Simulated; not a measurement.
Calculated with an electronic-structure code (gas phase, PBE0-D4/def2-TZVP geometries, no zero-point term in ΔE). CBS: MP2 limit from def2 TZ/QZ plus the TZ coupled-cluster correction, frozen cores. def2 core potentials past Kr. For In outer-core shells are correlated without core-valence functions, which leaves a few kJ/mol of doubt a bond. Each species was taken in one conformer, which may not be the lowest.

`C[O][In]([CH3])[SH]` → `C[CH](O)[InH][SH]`  (isomerisation)

| species | HF/def2-TZVPP energy (Eh) |
| --- | --- |
| `C[O][In]([CH3])[SH]` | -741.52601 |
| `C[CH](O)[InH][SH]` | -741.48978 |

Problem. Work out ΔE.

Solution. ΔE = (-741.48978) − (-741.52601) = 0.03623 Eh = +22.7 kcal/mol. CCSD(T)/CBS gives +20.7 kcal/mol.

Largest T1 diagnostic among the species: 0.015.

The D4 term adds −1.1 kcal/mol with B3LYP and −0.5 kcal/mol with PBE0; it sums over pairs of atoms, weighted by their polarisabilities, and B3LYP, whose exchange is more repulsive, gets the larger term. In def2-TZVPP, CCSD(T) changes the Hartree–Fock value by −2.7 kcal/mol (the triples alone add −0.2 kcal/mol) and MP2 changes it by −1.5 kcal/mol.

B3LYP here is the variant with VWN-RPA as its local correlation; programs differ in this.

Wall times of runs on species here (12 atoms): PBE0-D4/def2-TZVPP single point (2 runs), 2.2 to 4.6 s each; PBE0-D4/def2-TZVP vibrational analysis, 90 s. They ran on one NVIDIA H100 GPU, with 2 threads of AMD EPYC 7R13. The hosts and some GPUs were shared with other jobs. The program was a development build.
